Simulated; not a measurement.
Species: C$_{2}$H$_{5}$NSi, SMILES `C=C[Si]N` (charge 0, multiplicity 1).

Question: Give a relaxed geometry from the program with PBE0-D3(BJ)/def2-TZVP.

Answer: This is not unique; one that fits is the end point of this relaxation (other conformers can exist; outside a Z-matrix the atoms follow the SMILES, hydrogens last).
Cartesian coordinates (Å) in one orientation:
```xyz
9

C      1.863     0.340     0.166
C      0.652    -0.043    -0.245
Si    -0.849     0.513     0.747
N     -2.063    -0.231    -0.202
H      2.781     0.065    -0.347
H      1.982     0.958     1.054
H      0.589    -0.664    -1.142
H     -1.914    -0.785    -1.033
H     -3.040    -0.152     0.029
```
